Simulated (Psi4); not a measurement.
Tl (SMILES [Tl]), doublet (core potentials on Tl).

The Psi4 input:
```
memory 2 GB

molecule {
0 2
  Tl    0.00000000    0.00000000    0.00000000
}

set basis def2-tzvp
set reference uks

energy('svwn')
print_variables()
```

Task: Give the total energy at the level SVWN/def2-TZVP.

Result: -172.667107 Ha

This value belongs to the state on which the SCF converged, which isn't shown to be the lowest.
